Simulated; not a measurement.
Reactions of C$_{8}$H$_{18}$ (`CCCC(CC)CC`).

Program: an electronic-structure code. Geometries: PBE0-D4/def2-TZVP. ΔE: electronic, gas phase. CBS: MP2 limit from def2 TZ/QZ plus the TZ coupled-cluster correction, frozen cores. This one scheme is used for every species. DFT in def2-TZVPP. def2 core potentials past Kr. For As, Sn outer-core shells are correlated without core-valence functions, which leaves a few kJ/mol of doubt a bond. Scalar relativity is left out up to krypton. One conformer a species, not always the lowest.

| reaction | CCSD(T)/CBS(def2) (kcal/mol) |
| --- | --- |
| `CCCC(CC)CC` + `N=CCCl` → `CC(=N)CCl` + `CCC(CC)CC` | -5.0 |
| `CCCC(CC)CC` + CH₃NH₂ → `CCNC` + `CCC(C)CC` | 4.6 |
| `CCCC(CC)CC` + `N[SiH](N)Cl` → `CC[Si](N)(N)Cl` + `CCCCCC` | -8.7 |
| `CCCC(CC)CC` + `O=C1CCCN1` → `CN1CCCC1=O` + `CCCC(C)CC` | 1.5 |
| `CCCC(CC)CC` + `C=CCS` → `C=CCSCC` + `CCC(C)CC` | -2.1 |
| `CCCC(CC)CC` + `[OH][Sn][SH]` → `C[S][Sn][OH]` + `CCC(CC)CC` | 3.9 |
| `CCCC(CC)CC` + H₂S → `CCCS` + `CCCCC` | ? |
| `CCCC(CC)CC` + `CB(Cl)Cl` → `CCB(Cl)Cl` + `CCCC(C)CC` | ? |
| `CCCC(CC)CC` + `[SiH3][AsH2]` → `CC[AsH][SiH3]` + `CCCCCC` | ? |

Problem. Fill in the missing values. (Best estimate.)

Solution. The calculation gave: `CCCC(CC)CC` + H₂S → `CCCS` + `CCCCC`: +2.5 kcal/mol; `CCCC(CC)CC` + `CB(Cl)Cl` → `CCB(Cl)Cl` + `CCCC(C)CC`: +0.8 kcal/mol; `CCCC(CC)CC` + `[SiH3][AsH2]` → `CC[AsH][SiH3]` + `CCCCCC`: -0.7 kcal/mol.

Largest T1 diagnostic: 0.017, for `[OH][Sn][SH]`.

Wall-clock times of runs on species here (3 to 26 atoms): PBE0-D4/def2-TZVPP single point (24 runs), 0.25 to 10 s each on 2 to 6 threads, plus one NVIDIA H100 GPU for 9 of the runs; PBE0-D4/def2-TZVP vibrational analysis (15 runs), 2.9 s to 3.6 min each on 2 to 4 threads, plus one NVIDIA H100 GPU for 2 of the runs. They ran on various AMD EPYC, Arm Neoverse and Intel Xeon processors (where recorded). Some hosts and some GPUs were shared, and the program was a development build.
